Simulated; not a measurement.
`CN[SiH](F)S` + H₂ → `CN[SiH2]F` + H₂S at 500 K and 1 bar (hydrogenolysis of the Si–S bond).

Calculated with an electronic-structure code (gas phase, PBE0-D4/def2-TZVP geometries, no zero-point term in ΔE). CBS: MP2 limit from def2 TZ/QZ plus the TZ coupled-cluster correction, frozen cores. This one scheme is used for every species. One conformer a species, not always the lowest.

```csv
species,CCSD(T)/CBS energy (Eh),H − E (kJ/mol),S (J/(mol·K))
`CN[SiH](F)S`,-883.13617,250.8,428.9
H₂,-1.17544,41.0,145.5
`CN[SiH2]F`,-485.32263,236.7,372.4
H₂S,-398.97279,57.0,224.0
```

H − E and S are ideal-gas, rigid-rotor, harmonic terms from PBE0-D4/def2-TZVP, for one conformer and one mirror image of each species. For small species the MP2-based limit differs from directly extrapolated CCSD(T) by up to some mEh (0.8 for H₂); such offsets cancel only in part. 1 Eh = 2625.50 kJ/mol, R = 8.31446 J/(mol·K).

Question: By hand: ΔE, ΔH, ΔS and ΔG.

Answer: ΔE = (-485.32263) + (-398.97279) − (-883.13617) − (-1.17544) = 0.01619 Eh = 42.5 kJ/mol. Δ(H − E) = 236.7 + 57.0 − 250.8 − 41.0 = 1.9, so ΔH = 44.4 kJ/mol. ΔS = 372.4 + 224.0 − 428.9 − 145.5 = 22.0 J/(mol·K). ΔG = 44.4 − 500 × (22.0)/1000 = 33.4 kJ/mol.

Question: By hand: the equilibrium constant, and the temperature at which ΔG would vanish if ΔH and ΔS stayed fixed.

Answer: log₁₀ K = −ΔG/(RT ln 10) = -3.5. ΔG = 0 at ΔH/ΔS = 2018 K.

ΔH outweighs TΔS. A doubt of 5 kJ/mol in ΔE shifts log₁₀ K by 0.5 here. Other conformers and mirror images would add mixing entropy, several J/(mol·K) or more a flexible species. These are equilibria of isolated gas molecules and say nothing of rates. Largest T1 diagnostic: 0.011 (customary marks: 0.02 for closed shells, 0.045 for open ones).

Wall-clock times of runs on species here (2 to 11 atoms): PBE0-D4/def2-TZVP relaxation (4 runs), 0.15 to 42 s each; PBE0-D4/def2-TZVP vibrational analysis (4 runs), 0.15 s to 3.2 min each. They ran on 2 to 4 threads of AMD EPYC 7B13 or AMD EPYC 7R13 (where recorded). Some hosts were shared with other jobs. The program was a development build.
